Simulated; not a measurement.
Results of a calculation; reference values are marked as such.
Coulomb parameter of the 5f shell of the berkelium ion Bk3+ in the model configuration [Rn] 5f7 7p1, as a second difference U = [E(n + 0.5) + E(n - 0.5) - 2 E(n)] / (0.5)^2 with all orbitals relaxed. "Bare": the charge of the atom changes with n. "Screened": the 7p shell takes up the change at fixed total charge, which measures U(5f,5f) + U(7p,7p) - 2 U(5f,7p). Code: a radial shooting solver on a logarithmic mesh with Libxc functionals. Model: Dirac Kohn-Sham, LDA (Slater exchange, Perdew-Wang correlation), spin-unpolarised, spherical densities, finite nucleus; open shells are shared between the two j in proportion to 2j + 1; Fermi nuclear charge, rms radius 5.82 fm (estimated from 0.836 A^(1/3) + 0.57 fm).

[
 {"case": "start", "configuration": "[Rn] 5f7 7p1", "E - E(n) (eV)": "0.000"},
 {"case": "bare +0.5", "configuration": "[Rn] 5f7.5 7p1", "E - E(n) (eV)": "-17.819"},
 {"case": "bare -0.5", "configuration": "[Rn] 5f6.5 7p1", "E - E(n) (eV)": "21.699"},
 {"case": "screened +0.5", "configuration": "[Rn] 5f7.5 7p0.5", "E - E(n) (eV)": "-9.232"},
 {"case": "screened -0.5", "configuration": "[Rn] 5f6.5 7p1.5", "E - E(n) (eV)": "10.671"}
]

U(bare) = 15.520 eV, U(screened by 7p) = 5.760 eV.

Run times: 5 timed runs behind this needed 0.28 to 0.29 s of wall time each (median 0.28 s), on one thread of Arm Neoverse N1. The hosts were shared with other jobs, which can slow a run.
